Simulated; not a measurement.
`C[SiH2][SiH]1C=N1` + `BBO` → `O[SiH]1C=N1` + `BB[SiH2]C`  (redistribution)

Gas-phase electronic energies from the program, PBE0-D4/def2-TZVP geometries. CCSD(T)/CBS adds triple-zeta CCSD(T) − MP2 to the extrapolated MP2 energy (def2 sets, frozen cores). DFT in def2-TZVPP. B3LYP here is the variant with VWN-RPA as its local correlation; programs differ in this. One conformer a species, not always the lowest.

```csv
level,ΔE (kcal/mol)
PBE-D4,10.5
PBE,10.4
B3LYP,8.9
CCSD/def2-TZVPP,8.6
```

**Question.** What does CCSD(T)/CBS give? (An estimate is asked.)

**Answer.** Computed: +8.7 kcal/mol. The listed levels differ from it by 1.8, 1.7, 0.2, -0.1 kcal/mol.

Largest T1 diagnostic among the species: 0.016.

From PBE to PBE0 (25 % exact exchange), in def2-TZVPP and without D4, ΔE moves by −1.0 kcal/mol. In def2-TZVPP, CCSD(T) changes the Hartree–Fock value by +3.6 kcal/mol (the triples alone add +1.0 kcal/mol) and MP2 changes it by +3.4 kcal/mol.

CCSD(T)/CBS has its own doubt, a few kJ/mol and more with outer-core shells, so smaller differences from it don't rank the levels.

Wall times of runs on species here (7 to 12 atoms): PBE-D4/def2-TZVPP single point (4 runs), 1.2 to 4 s each; CCSD(T)/def2-TZVPP single point (4 runs), 12 s to 10 min each. They ran on 2 to 4 threads of Arm Neoverse V1 or Arm Neoverse V2. The hosts were shared, so the times are rough. The program was a development build.
